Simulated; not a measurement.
Results of a calculation; reference values are marked as such.
Valence configurations of Am II (all share [Rn]). Level of theory: scalar-relativistic Kohn-Sham, PBEsol, spin-polarised, spherical densities, point nucleus; open shells are filled with parallel spins first (spin-orbit coupling, left out, can overturn this in heavy ions) (a radial shooting solver on a logarithmic mesh with Libxc functionals). Order these by energy: 5f7 7s1; 5f5 6d2 7s1; 5f5 7s1 7p2; 5f8; 5f6.5 6d1 7p0.5; 5f6.5 7s1 7p0.5; 5f6 7p2; 5f7 6d1; 5f7 7p1; 5f7 6d0.5 7s0.5.

Answer. From the lowest, in eV above it: 5f7 7s1 0.000; 5f7 6d0.5 7s0.5 1.112; 5f7 6d1 2.246; 5f6.5 7s1 7p0.5 2.926; 5f8 4.119; 5f7 7p1 4.180; 5f6.5 6d1 7p0.5 4.810; 5f5 6d2 7s1 10.092; 5f6 7p2 11.871; 5f5 7s1 7p2 19.059. NIST lists [Rn] 5f7 7s1 as the ground configuration; this level of theory agrees among the configurations tried. The energies are those of spherical high-spin densities, not of single terms.

Time and hardware: 10 timed runs behind this took 0.36 to 0.4 s of wall time each (median 0.4 s), on one thread (processor not recorded).
